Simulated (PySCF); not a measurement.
Computed shifts of a molecule C3H5FO2, PBE0/pcSseg-1 (PySCF), GIAO, gas phase, equivalent atoms averaged, in ppm (number of nuclei): ¹³C: 178.8 (1), 88.9 (1), 22.1 (1). ¹⁹F: -224.7 (1). ¹H: 6.29 (1), 5.14 (1), 1.87 (3). References: ¹³C against TMS (σ = 186.3 ppm); ¹⁹F against CFCl3 (σ = 167.2 ppm); ¹⁷O against H2O (σ = 334.2 ppm); ¹H against TMS (σ = 31.56 ppm), references at their B3LYP-D3(BJ)/def2-TZVP geometries, non-relativistic. Geometry: PBE0-D3(BJ)/def2-SVP. Other conformers were not sampled.

Pick the molecule that these values belong to.
(A) CC1(F)OCO1
(B) O[C@@H]1[C@H](O)[C@@H]1F
(C) C[C@H](F)C(=O)O

C, C[C@H](F)C(=O)O
